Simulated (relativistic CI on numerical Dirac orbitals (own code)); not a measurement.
Method of calculation: Dirac-Coulomb-Breit CI, separate exchange-only KLI orbitals for each configuration, a model potential for QED, unscaled Slater integrals (own radial code, finite nucleus).

Configurations in the expansion (outside the closed core [Xe] 4f14 5d10): 5f14 6s2 6p6 6d4, 5f14 6s2 6p6 6d3 7s, 5f14 6s2 6p6 6d3 6f, 5f14 6s2 6p6 6d3 7p, 5f14 6s2 6p5 6d5, 5f14 6s2 6p6 6d2 7s 7p, 5f14 6s2 6p6 6d2 6f 7s, 5f14 6s2 6p6 6d3 6g, 5f14 6s2 6p6 6d3 5g, 5f14 6s2 6p6 6d3 7d, 5f14 6s2 6p6 6d3 8s, 5f14 6s2 6p6 6d2 5g 7p, 5f14 6s2 6p6 6d3 8p, 5f14 6s 6p6 6d5, 5f14 6s2 6p5 6d4 7s, 5f14 6s2 6p6 6d2 5g 6f, 5f14 6s2 6p6 6d3 7f, 5f13 6s2 6p6 6d5, 5f14 6s2 6p6 6d3 9s, 5f14 6s2 6p6 6d2 6g 7p, 5f14 6s2 6p5 6d4 8s, 5f14 6s2 6p6 6d2 7s2, 5f14 6s2 6p6 6d 6f 7s2, 5f14 6s2 6p6 6d 7s2 7p, 5f14 6s2 6p6 6d 6g 7s2, 5f14 6s2 6p6 6d 5g 7s2, 5f14 6s2 6p6 6d2 6f2, 5f14 6s2 6p6 6d 6f2 7s, 5f14 6s2 6p6 6d 6f3, 5f14 6s2 6p6 6d 6f2 7p, 5f14 6s2 6p6 6d 6f2 6g, 5f14 6s2 6p6 6d 5g 6f2, 5f14 6s2 6p6 6d2 7p2, 5f14 6s2 6p6 6d 7s 7p2, 5f14 6s2 6p6 6d 6f 7p2, 5f14 6s2 6p6 6d 7p3, 5f14 6s2 6p6 6d 6g 7p2, 5f14 6s2 6p6 6d 5g 7p2, 5f14 6s2 6p6 6d2 5g 7s, 5f14 6s2 6p6 6d 5g 6f 7s, 5f14 6s2 6p6 6d 5g 7s 7p, 5f14 6s2 6p6 6d 5g 6g 7s, 5f14 6s2 6p6 6d 5g2 7s. Double excitations out of closed p, d and f shells are left out; levels of such configurations are missing from the list, as are those of other unlisted configurations, and high levels can miss mixing partners. These lack a partner that the ground configuration has and come out too high: 5f14 6s2 6p6 6d3 7d, 5f14 6s2 6p6 6d3 8s, 5f14 6s2 6p6 6d3 8p, 5f14 6s2 6p5 6d4 7s, 5f14 6s2 6p6 6d3 7f.

At this charge energies of transitions that change n are usually good to better than 1 %, and those within a shell (Δn = 0) to a few per cent. Terms inside the open d or f shell come out 10 to 20 % too wide with unscaled integrals. Levels and lines within the n = 5 or 6 shells can be off by up to 10 % or somewhat more, and those that change n by about 2 %, since core polarisation is missing.

Outline of the computed level scheme of Mc XII. Lowest level of each configuration: 5f14 6s2 6p6 6d4 3P_0 at 0.0000 eV; 5f14 6s2 6p6 6d3 7s 5F_1 at 24.5756 eV.

LS names give the leading component of a level, which can be under half, so a name can repeat, a term be missing and a line seem to break the LS rules.

Timing: the run behind this took 34 s of wall time on one thread of Arm Neoverse N1. The host was shared with other jobs, which can slow a run.
